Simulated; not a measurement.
Np62+, 31 electrons, occupied as [Ar] 3d10 4s2 4p1. Method: non-relativistic Kohn-Sham, PBE, spin-unpolarised, spherical densities, point nucleus; relativity is left out, which matters for an element this heavy; computed with a radial shooting solver on a logarithmic mesh with Libxc functionals.

Radial electron density D(r) = 4 pi r^2 rho(r):

```
   r/bohr * D(r) (the largest magnitude, 168, reaches the edge; | marks zero)
0.0008699 | *
 0.000973 | *
 0.001097 | *
 0.001237 |  *
 0.001395 |   *
 0.001572 |   *
 0.001773 |    *
 0.001999 |      *
 0.002254 |       *
 0.002541 |         *
 0.002842 |          *
 0.003205 |             *
 0.003613 |               *
 0.004074 |                  *
 0.004593 |                     *
 0.005179 |                        *
 0.005839 |                           *
 0.006584 |                              *
 0.007423 |                                 *
 0.008303 |                                   *
 0.009362 |                                     *
  0.01056 |                                      *
   0.0119 |                                      *
  0.01342 |                                      *
  0.01513 |                                     *
  0.01706 |                                    *
  0.01923 |                                   *
  0.02169 |                                   *
  0.02426 |                                    *
  0.02735 |                                      *
  0.03083 |                                         *
  0.03477 |                                              *
   0.0392 |                                                  *
   0.0442 |                                                     *
  0.04983 |                                                      *
  0.05618 |                                                     *
  0.06335 |                                                 *
  0.07085 |                                              *
  0.07989 |                                           *
  0.09007 |                                          *
   0.1016 |                                            *
   0.1145 |                                               *
   0.1291 |                                               *
   0.1456 |                                            *
   0.1641 |                                     *
   0.1851 |                           *
    0.207 |                   *
   0.2334 |            *
   0.2631 |        *
   0.2967 |      *
   0.3345 |    *
   0.3771 |   *
   0.4252 | *
   0.4794 |*
   0.5406 *
   0.6046 *
   0.6817 *
   0.7686 *
   0.8667 *
```

D(r) has 3 maxima, at r = 0.0121, 0.0494, 0.125 bohr, and minima at 0.0212, 0.0872 bohr, inside which lie 1.95, 11.56 electrons.

Run time: the calculation behind this took 0.1 s on one thread (processor not recorded).
